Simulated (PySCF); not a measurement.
# Diatomics of H with the sixth-period p block

HF with double-zeta basis sets in PySCF, for the lowest determinant that a PBE0 search found; no spin–orbit coupling. De refers to high-spin ground-configuration atoms. A positive dipole means M(−)H(+).

```
 M               basis  reference  state (unpaired electrons)  Re (Å)  ωe (cm⁻¹)  De (eV)  μ (D)
Tl            def2-SVP        RHF      singlet (closed shell)   1.907       1419     1.59  -1.09
Pb            def2-SVP        UHF               doublet (π ↑)   1.847       1658     1.43  -0.97
Bi  cc-pVDZ-PP/cc-pVDZ        UHF              triplet (π ↑↑)   1.792       1856     1.25  -0.64
At            def2-SVP        RHF      singlet (closed shell)   1.690       2275     1.90   0.18
```

**Question.** By what factor does the well depth vary along the series?

**Answer.** At HF it runs from 1.25 eV (BiH) to 1.90 eV (HAt), a factor of 1.52.

The rows differ in basis set, which adds steps of its own.

The state changes along the series, so neighbouring rows are not always alike in their bonding.

These are scalar-relativistic numbers at best; spin–orbit coupling would shift them, the dissociation energy most. Where the molecule has an RHF reference, its open-shell atoms are computed with UHF. Hartree–Fock leaves out correlation, which carries a large part of most bond energies and some tenths to 1 eV of ionisation energies. States were picked by a PBE0 search and need not be the measured ground states.
